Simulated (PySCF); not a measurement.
**Finite-field polarisability of Zn²⁺ (zinc, charge +2)**

[Ar] 3d10, closed-shell 1S. Calculation: PySCF 2.14, in aug-cc-pwCVDZ-PP with ECP10MDF; scalar relativity through the core potential. Frozen: 3s2 3p6. Energy changes in a uniform field (μhartree):

```json
{"axis": "x", "F (au)": "0.01", "HF": "-91.834", "MP2": "-105.793", "CCSD": "-100.554", "CCSD(T)": "-102.720"}
{"axis": "x", "F (au)": "0.02", "HF": "-367.462", "MP2": "-423.387", "CCSD": "-402.407", "CCSD(T)": "-411.093"}
```

Task: Derive α along x at CCSD(T) from the two fields.

Result: With ΔE = −αF²/2 − γF⁴/24, α = −(16 ΔE(F) − ΔE(2F))/(6F²) = 2.054 bohr³.

Task: And the mean polarisability at each level?

Result: HF 1.836, MP2 2.116, CCSD 2.011, CCSD(T) 2.054 bohr³.

A double-zeta set is small for polarisabilities.
